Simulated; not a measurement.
As2+, 31 electrons, occupied as [Ar] 3d10 4s1.75 4p1 5s0.25 (fractional occupations, a model configuration). Method: non-relativistic Kohn-Sham, PBE, spin-polarised, spherical densities, point nucleus; open shells are filled with parallel spins first; computed with a radial shooting solver on a logarithmic mesh with Libxc functionals.

Normalised radial functions P(r) = r R(r), r in bohr:

r	3d up	4s down	4p down
0.001759	0.0000	0.0251	0.0003
0.00271	0.0000	0.0375	0.0008
0.004175	0.0000	0.0550	0.0019
0.006482	0.0001	0.0788	0.0044
0.009984	0.0005	0.1071	0.0098
0.01538	0.0016	0.1348	0.0212
0.02369	0.0053	0.1477	0.0439
0.03649	0.0171	0.1199	0.0842
0.05666	0.0522	0.0202	0.1445
0.08727	0.1421	-0.1398	0.2011
0.1344	0.3386	-0.2527	0.1900
0.2071	0.6713	-0.1287	0.0299
0.3189	1.0458	0.2355	-0.2371
0.4952	1.2067	0.3983	-0.3353
0.7628	0.9751	-0.0402	-0.0203
1.175	0.5351	-0.6766	0.5028
1.81	0.1817	-0.8058	0.7584
2.788	0.0298	-0.4071	0.5281
4.294	0.0016	-0.0781	0.1620
6.668	0.0000	-0.0035	0.0149
10.27	0.0000	0.0000	0.0003

3d up: eigenvalue -64.749 eV, 0 radial nodes, <r> = 0.673 bohr, 90 % of the charge inside 1.13 bohr. 4s down: eigenvalue -33.195 eV, 3 radial nodes at r = 0.0603, 0.245, 0.743 bohr, <r> = 1.82 bohr, 90 % of the charge inside 2.68 bohr. 4p down (empty): eigenvalue -22.801 eV, 2 radial nodes at r = 0.218, 0.776 bohr, <r> = 2.13 bohr, 90 % of the charge inside 3.19 bohr.

Cost: the calculation behind this took 0.16 s of wall time on one thread of Arm Neoverse V2. The host was shared with other jobs.
